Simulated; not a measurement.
Sr II, configuration [Kr] 5s1 (the NIST ground configuration).

Method: scalar-relativistic Kohn-Sham, B86b exchange with PBE correlation, spin-polarised, spherical densities, finite nucleus; open shells are filled with parallel spins first (spin-orbit coupling, left out, can overturn this in heavy ions); Fermi nuclear charge, rms radius 4.224 fm; computed with a radial shooting solver on a logarithmic mesh with Libxc functionals.

Energy parts (Ry):
| part | energy |
|---|---|
| total | -6359.48895 |
| kinetic | 6521.48443 |
| electron-nucleus | -15297.33491 |
| Hartree | 2626.92445 |
| exchange-correlation | -210.56291 |

Orbitals (lengths in bohr, moments of r in powers of bohr; <r^-3> diverges for s and p1/2):
| orbital | occ. | eigenvalue (Ry) | <r> | <r^4> | <1/r> | <r^-3> |
|---|---|---|---|---|---|---|
| 1s up | 1 | -1172.009 | 0.03916 | 0.00001102 | 39.00 | - |
| 1s down | 1 | -1172.008 | 0.03916 | 0.00001102 | 39.00 | - |
| 2s up | 1 | -159.1040 | 0.1725 | 0.002121 | 8.704 | - |
| 2s down | 1 | -159.1032 | 0.1725 | 0.002121 | 8.704 | - |
| 2p up | 3 | -141.4233 | 0.1504 | 0.001528 | 8.497 | 1803 |
| 2p down | 3 | -141.4226 | 0.1504 | 0.001528 | 8.497 | 1803 |
| 3s up | 1 | -25.00786 | 0.4920 | 0.1212 | 2.918 | - |
| 3s down | 1 | -25.00650 | 0.4920 | 0.1211 | 2.918 | - |
| 3p up | 3 | -19.30118 | 0.4984 | 0.1399 | 2.762 | 279.0 |
| 3p down | 3 | -19.29973 | 0.4984 | 0.1399 | 2.762 | 279.0 |
| 3d up | 5 | -9.88056 | 0.4983 | 0.1872 | 2.507 | 35.24 |
| 3d down | 5 | -9.87895 | 0.4982 | 0.1871 | 2.508 | 35.25 |
| 4s up | 1 | -3.47410 | 1.356 | 6.772 | 0.9902 | - |
| 4s down | 1 | -3.46721 | 1.354 | 6.698 | 0.9913 | - |
| 4p up | 3 | -2.14394 | 1.565 | 13.09 | 0.8484 | 31.03 |
| 4p down | 3 | -2.13317 | 1.557 | 12.69 | 0.8518 | 31.27 |
| 5s up | 1 | -0.63970 | 3.868 | 424.6 | 0.3293 | - |

The highest occupied level is 5s up at -8.704 eV. Spin moment in Bohr magnetons: 1. For comparison, the ionisation energy in NIST's Atomic Spectra Database is 11.030 eV (measured). In exact Kohn-Sham theory the highest level is minus the ionisation energy, but local and semilocal functionals leave it too shallow, through self-interaction and a potential that decays too fast; potentials with the right tail come closer. Summed over all electrons, <r^2> = 43.41 bohr^2, which gives a Langevin (diamagnetic) susceptibility term of -34.4 x 10^-6 cm^3/mol.

Cost: the run behind this needed 0.23 s of wall time on one thread (processor not recorded).
